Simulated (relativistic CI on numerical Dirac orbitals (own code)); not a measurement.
Og⁶⁷⁺: computed level list

Computed by Dirac-Coulomb-Breit CI, KLI orbitals optimised for each configuration, model QED, unscaled Slater integrals (own radial code, finite nucleus).

Configuration list (outside the closed core [Ar] 3d10 4p6 4d10): 4s2 4f5, 4s2 4f4 5s, 4s2 4f3 5s2, 4s2 4f4 5p, 4s2 4f3 5s 5p, 4s 4f6, 4s2 4f3 5p2, 4s2 4f4 6s. Levels of other configurations are missing.

| No. | Configuration | Term | J | E (cm⁻¹) | % | Lifetime (s) | jj configuration (%) |
| --- | --- | --- | --- | --- | --- | --- | --- |
| 41 | 4s2 4f5 | 2F° | 7/2 | 1005175 | 28 | 9.20e-07 | 4f5/2^3 4f7/2^2 (97) |
| 42 | 4s2 4f5 | 2H° | 11/2 | 1014991 | 32 | 9.21e-07 | 4f5/2^3 4f7/2^2 (98) |
| 43 | 4s2 4f5 | 4G° | 5/2 | 1017971 | 44 | 4.07e-07 | 4f5/2^3 4f7/2^2 (98) |
| 44 | 4s2 4f5 | 4H° | 7/2 | 1027669 | 35 | 1.40e-06 | 4f5/2^3 4f7/2^2 (98) |
| 45 | 4s2 4f5 | 2D° | 3/2 | 1029211 | 31 | 7.63e-07 | 4f5/2^3 4f7/2^2 (99) |
| 46 | 4s2 4f5 | 2H° | 11/2 | 1034317 | 39 | 1.13e-06 | 4f5/2^3 4f7/2^2 (98) |
| 47 | 4s2 4f5 | 2I° | 13/2 | 1040622 | 29 | 1.36e-06 | 4f5/2^3 4f7/2^2 (98) |
| 48 | 4s2 4f5 | 2G° | 9/2 | 1042634 | 31 | 3.25e-06 | 4f5/2^3 4f7/2^2 (96) |
| 49 | 4s2 4f5 | 2F° | 7/2 | 1043397 | 27 | 6.07e-07 | 4f5/2^3 4f7/2^2 (97) |
| 50 | 4s2 4f5 | 2D° | 5/2 | 1044491 | 36 | 1.28e-06 | 4f5/2^3 4f7/2^2 (99) |
| 51 | 4s2 4f5 | 4P° | 1/2 | 1084973 | 45 | 3.85e-07 | 4f5/2^3 4f7/2^2 (99) |
| 52 | 4s2 4f5 | 4F° | 3/2 | 1094741 | 34 | 3.53e-07 | 4f5/2^3 4f7/2^2 (98) |
| 53 | 4s2 4f5 | 4I° | 9/2 | 1103532 | 25 | 4.67e-07 | 4f5/2^3 4f7/2^2 (96) |
| 54 | 4s2 4f5 | 4I° | 13/2 | 1108939 | 32 | 7.83e-07 | 4f5/2^3 4f7/2^2 (98) |
| 55 | 4s2 4f5 | 6P° | 7/2 | 1110022 | 30 | 6.27e-07 | 4f5/2^3 4f7/2^2 (94) |
| 56 | 4s2 4f5 | 2L° | 17/2 | 1124774 | 44 | 9.74e-06 | 4f5/2^3 4f7/2^2 (98) |
| 57 | 4s2 4f5 | 2H° | 11/2 | 1138181 | 34 | 3.78e-06 | 4f5/2^3 4f7/2^2 (96) |
| 58 | 4s2 4f5 | 2H° | 9/2 | 1149587 | 33 | 2.59e-06 | 4f5/2^3 4f7/2^2 (98) |
| 59 | 4s2 4f5 | 2K° | 15/2 | 1170311 | 41 | 1.36e-05 | 4f5/2^3 4f7/2^2 (96) |
| 60 | 4s2 4f5 | 2I° | 13/2 | 1182448 | 41 | 6.00e-06 | 4f5/2^3 4f7/2^2 (97) |
| 61 | 4s2 4f5 | 2H° | 11/2 | 1182717 | 37 | 2.69e-06 | 4f5/2^3 4f7/2^2 (98) |
| 62 | 4s2 4f5 | 4F° | 9/2 | 1189879 | 28 | 1.11e-06 | 4f5/2^3 4f7/2^2 (98) |
| 63 | 4s2 4f5 | 2F° | 7/2 | 1190070 | 41 | 1.88e-06 | 4f5/2^3 4f7/2^2 (96) |
| 64 | 4s2 4f5 | 4D° | 5/2 | 1194114 | 34 | 7.62e-07 | 4f5/2^3 4f7/2^2 (96) |
| 65 | 4s2 4f5 | 4F° | 5/2 | 1210778 | 31 | 1.07e-06 | 4f5/2^3 4f7/2^2 (95) |
| 66 | 4s2 4f5 | 2P° | 3/2 | 1225052 | 36 | 3.43e-06 | 4f5/2^3 4f7/2^2 (94) |
| 67 | 4s2 4f5 | 2P° | 1/2 | 1253692 | 50 | 1.00e-05 | 4f5/2^3 4f7/2^2 (92) |
| 68 | 4s2 4f5 | 2G° | 7/2 | 1267020 | 35 | 1.04e-05 | 4f5/2^3 4f7/2^2 (93) |
| 69 | 4s2 4f5 | 2H° | 9/2 | 1288371 | 43 | 7.25e-06 | 4f5/2^3 4f7/2^2 (92) |
| 70 | 4s2 4f5 | 6H° | 11/2 | 1329311 | 38 | 1.80e-07 | 4f5/2^2 4f7/2^3 (97) |
| 71 | 4s2 4f5 | 6H° | 15/2 | 1330875 | 36 | 2.48e-07 | 4f5/2^2 4f7/2^3 (98) |
| 72 | 4s2 4f5 | 6H° | 13/2 | 1340876 | 43 | 2.42e-07 | 4f5/2^2 4f7/2^3 (96) |
| 73 | 4s2 4f5 | 6F° | 7/2 | 1358892 | 30 | 1.72e-07 | 4f5/2^2 4f7/2^3 (97) |
| 74 | 4s2 4f5 | 4F° | 5/2 | 1359530 | 35 | 1.98e-07 | 4f5/2^2 4f7/2^3 (94) |
| 75 | 4s2 4f5 | 4K° | 17/2 | 1361323 | 43 | 3.70e-07 | 4f5/2^2 4f7/2^3 (99) |
| 76 | 4s2 4f5 | 2D° | 3/2 | 1363377 | 45 | 3.39e-06 | 4f5/2^3 4f7/2^2 (83) |
| 77 | 4s2 4f5 | 4M° | 19/2 | 1363752 | 65 | 4.39e-07 | 4f5/2^2 4f7/2^3 (99) |
| 78 | 4s2 4f5 | 6F° | 9/2 | 1364171 | 23 | 2.18e-07 | 4f5/2^2 4f7/2^3 (96) |
| 79 | 4s2 4f5 | 6F° | 3/2 | 1380992 | 31 | 2.08e-07 | 4f5/2^2 4f7/2^3 (93) |
| 80 | 4s2 4f5 | 4M° | 21/2 | 1381348 | 50 | 5.83e-07 | 4f5/2^2 4f7/2^3 (99) |
| 81 | 4s2 4f5 | 2F° | 5/2 | 1382927 | 49 | 1.14e-06 | 4f5/2^3 4f7/2^2 (76) |
| 82 | 4s2 4f5 | 4K° | 15/2 | 1387280 | 53 | 3.93e-07 | 4f5/2^2 4f7/2^3 (99) |
| 83 | 4s2 4f5 | 4L° | 19/2 | 1389275 | 48 | 5.05e-07 | 4f5/2^2 4f7/2^3 (100) |
| 84 | 4s2 4f5 | 4G° | 9/2 | 1393946 | 26 | 2.67e-07 | 4f5/2^2 4f7/2^3 (97) |
| 85 | 4s2 4f5 | 4P° | 1/2 | 1399080 | 69 | 2.51e-07 | 4f5/2^2 4f7/2^3 (99) |
| 86 | 4s2 4f5 | 6F° | 11/2 | 1406768 | 33 | 3.10e-07 | 4f5/2^2 4f7/2^3 (94) |
| 87 | 4s2 4f5 | 2M° | 17/2 | 1408236 | 40 | 7.02e-07 | 4f5/2^2 4f7/2^3 (99) |
| 88 | 4s2 4f5 | 4H° | 13/2 | 1412360 | 37 | 3.65e-07 | 4f5/2^2 4f7/2^3 (98) |
| 89 | 4s2 4f5 | 4K° | 11/2 | 1418631 | 24 | 3.22e-07 | 4f5/2^2 4f7/2^3 (98) |
| 90 | 4s2 4f5 | 4D° | 7/2 | 1419304 | 42 | 3.74e-07 | 4f5/2^2 4f7/2^3 (96) |
| 91 | 4s2 4f5 | 2D° | 5/2 | 1420969 | 20 | 2.32e-07 | 4f5/2^2 4f7/2^3 (93) |
| 92 | 4s2 4f5 | 2O° | 23/2 | 1424417 | 100 | 1.80e-06 | 4f5/2^2 4f7/2^3 (100) |
| 93 | 4s2 4f5 | 4H° | 7/2 | 1434043 | 29 | 2.54e-07 | 4f5/2^2 4f7/2^3 (96) |
| 94 | 4s2 4f5 | 2H° | 11/2 | 1437587 | 37 | 4.19e-07 | 4f5/2^2 4f7/2^3 (98) |
| 95 | 4s2 4f5 | 2L° | 15/2 | 1440849 | 40 | 4.00e-07 | 4f5/2^2 4f7/2^3 (99) |
| 96 | 4s2 4f5 | 6P° | 3/2 | 1441854 | 33 | 2.46e-07 | 4f5/2^2 4f7/2^3 (98) |
| 97 | 4s2 4f5 | 4F° | 5/2 | 1443502 | 22 | 2.85e-07 | 4f5/2^2 4f7/2^3 (98) |
| 98 | 4s2 4f5 | 4F° | 9/2 | 1450903 | 32 | 4.35e-07 | 4f5/2^2 4f7/2^3 (97) |
| 99 | 4s2 4f5 | 4I° | 13/2 | 1458893 | 50 | 5.75e-07 | 4f5/2^2 4f7/2^3 (98) |
| 100 | 4s2 4f5 | 2F° | 7/2 | 1465777 | 36 | 4.99e-07 | 4f5/2^2 4f7/2^3 (98) |
| 101 | 4s2 4f5 | 2L° | 17/2 | 1472632 | 83 | 1.04e-06 | 4f5/2^2 4f7/2^3 (98) |
| 102 | 4s2 4f5 | 4F° | 5/2 | 1473511 | 21 | 2.91e-07 | 4f5/2^2 4f7/2^3 (96) |
| 103 | 4s2 4f5 | 4I° | 9/2 | 1477299 | 32 | 3.14e-07 | 4f5/2^2 4f7/2^3 (95) |
| 104 | 4s2 4f5 | 2G° | 7/2 | 1478019 | 42 | 6.14e-07 | 4f5/2^2 4f7/2^3 (97) |
| 105 | 4s2 4f5 | 2H° | 11/2 | 1480444 | 34 | 4.17e-07 | 4f5/2^2 4f7/2^3 (97) |
| 106 | 4s2 4f5 | 4H° | 13/2 | 1482007 | 45 | 4.97e-07 | 4f5/2^2 4f7/2^3 (98) |
| 107 | 4s2 4f5 | 4F° | 3/2 | 1482327 | 32 | 4.23e-07 | 4f5/2^2 4f7/2^3 (98) |
| 108 | 4s2 4f5 | 2I° | 11/2 | 1484154 | 42 | 4.80e-07 | 4f5/2^2 4f7/2^3 (99) |
| 109 | 4s2 4f5 | 2K° | 15/2 | 1497012 | 50 | 5.55e-07 | 4f5/2^2 4f7/2^3 (98) |
| 110 | 4s2 4f5 | 4G° | 9/2 | 1506534 | 29 | 4.29e-07 | 4f5/2^2 4f7/2^3 (96) |

Energies count from the lowest computed level; ° marks odd parity; lifetimes are radiative, by E1, M1, E2, M2 decay to levels of this space only. Filled j subshells are mostly left out of the jj labels.

The mean weight of the leading LS term, summed over parents, in these 70 levels is 38 %, and that of the leading jj configuration (from the same eigenvectors) 96 %, so jj coupling describes them better and the LS labels are nominal.

At this charge energies of transitions that change n are usually good to better than 1 %, and those within a shell (Δn = 0) to a few per cent.

LS names give the leading component of a level, which can be under half, so a name can repeat, a term be missing and a line seem to break the LS rules.

Time and hardware: the run behind this took 1.5 s of wall time on one thread (processor not recorded).
